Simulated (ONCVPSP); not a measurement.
**Pseudopotential generation for hydrogen: ONCV, PBEsol, scalar-relativistic.**

ONCVPSP 4.0.1 was run on this input:

```
# ATOM AND REFERENCE CONFIGURATION
# atsym  z   nc   nv     iexc    psfile
  H 1.00    0    1  -116133      upf
#
#   n    l    f
    1    0    1.00
#
# PSEUDOPOTENTIAL AND OPTIMIZATION
# lmax
    0
#
#   l,   rc,      ep,       ncon, nbas, qcut
    0    0.90    0.00    4    7    9.30
#
# LOCAL POTENTIAL
# lloc, lpopt,  rc(5),   dvloc0
    4    5    0.85    2.00
#
# VANDERBILT-KLEINMAN-BYLANDER PROJECTORs
# l, nproj, debl
    0    3    3.30
#
# MODEL CORE CHARGE
# icmod, fcfact, rcfact
    0    0.00    0.00
#
# LOG DERIVATIVE ANALYSIS
# epsh1, epsh2, depsh
   -2.00    5.00    0.02
#
# OUTPUT GRID
# rlmax, drl
    6.00    0.01
#
# TEST CONFIGURATIONS
# ncnf
    1
# nvcnf
#   n    l    f
    1
    1    0    0.50
#
```

Command:

```bash
oncvpsp.x < H.dat > H.out
```

The program printed (shortened: citation, most of the input echo, consistency checks and plot data are left out):

```
ONCVPSP  (Optimized Norm-Conservinng Vanderbilt PSeudopotential)
scalar-relativistic version 4.0.1

#   n    l    f        energy (Ha)
    1    0    1.00    -2.3269623E-01

Reference configufation results
  iterations    20
  all-electron total energy (Ha)   -4.49898245D-01

Begin loop to  construct optimized pseudo wave functions
and semi-local pseudopoentials for all angular momenta

   Wellstate for l =  0  n =  3
     eigenvalue =   3.0673
     asymptotic potential =   3.5673
     half-point radius =  2.6082

   Wellstate for l =  0  n =  4
     eigenvalue =   6.3673
     asymptotic potential =   6.8673
     half-point radius =  2.4276

Calculating optimized projector #   1

 for l=   0

    Fraction of norm inside rc  0.238948
    Optimizing pswf for qcut=   9.30 a_B^-1,  ecut=  43.28 Ha
    Residual kinetic energy error=  1.42D-05 Ha

    Energy error per electron        Cutoff
         Ha          eV             Ha
         0.01000     0.27211        9.81
         0.00100     0.02721       22.00
         0.00010     0.00272       33.87
         0.00001     0.00027       46.87

Calculating optimized projector #   2

 for l=   0

    Fraction of norm inside rc  0.088037
    Optimizing pswf for qcut=   9.30 a_B^-1,  ecut=  43.28 Ha
    Residual kinetic energy error=  4.67D-05 Ha

    Energy error per electron        Cutoff
         Ha          eV             Ha
         0.01000     0.27211       13.58
         0.00100     0.02721       27.03
         0.00010     0.00272       39.36
         0.00001     0.00027       64.79

Calculating optimized projector #   3

 for l=   0

    Fraction of norm inside rc  0.053105
    Optimizing pswf for qcut=   9.30 a_B^-1,  ecut=  43.28 Ha
    Residual kinetic energy error=  1.34D-04 Ha

    Energy error per electron        Cutoff
         Ha          eV             Ha
         0.01000     0.27211       16.67
         0.00100     0.02721       32.47
         0.00010     0.00272       44.81
         0.00001     0.00027       68.67

Construct Vanderbilt / Kleinmman-Bylander projectors

B matrix Hermiticity error, ll=   0
   1   2   -6.6035E-05
   1   3    1.0900E-04
   2   3    6.7690E-05

  Orthonormal projector coefficients -7.0565E+00 -3.6148E+00 -1.1503E+00

Pseudoatom total energy   -0.449821

Diagnostic tests using Vanderbilt-Kleinman-Bylander pseudopotentials
  1 or more projectors used as specified by nproj input data

   l    rcore       rmatch      e in        delta e   norm test  slope test

   0   0.9004558   0.9277956  -0.2326962  -0.0000029   1.0000098   1.0000026
   0   0.9004558   0.9277956   3.0673038  -0.0000071   1.0001188   1.0001188
   0   0.9004558   0.9277956   6.3673038   0.0000312   1.0002058   1.0002058

 Testing for bound ghosts
   n   l    E NL Schr. Eq   E Basis Diag.   E Cutoff

   1   0       -0.232699       -0.090784    321.23

 Testing for highly-localized positive-energy ghosts
       l    <radius>/rc     E Basis Diag.   E Cutoff

Test configuration 0

   n   l     f        eae           eps        diff
   1   0  1.0000   -0.23269623   -0.23269911   -2.89D-06

    Total energies and differences
      AE_ref= -4.49898245D-01  AE_tst= -4.49898245D-01  dif=  0.00D+00
      PS_ref= -4.49821072D-01  PS_tst= -4.49821072D-01  dif= -1.11D-16
      PSP excitation error=  1.11D-16

Test configuration 1

   n   l     f        eae           eps        diff
   1   0  0.5000   -0.45654404   -0.45648367    6.04D-05

    Total energies and differences
      AE_ref= -4.49898245D-01  AE_tst= -2.78739186D-01  dif=  1.71D-01
      PS_ref= -4.49821072D-01  PS_tst= -2.78672645D-01  dif=  1.71D-01
      PSP excitation error=  1.06D-05
```

The run took about 1.1 s on one core of a shared server CPU.
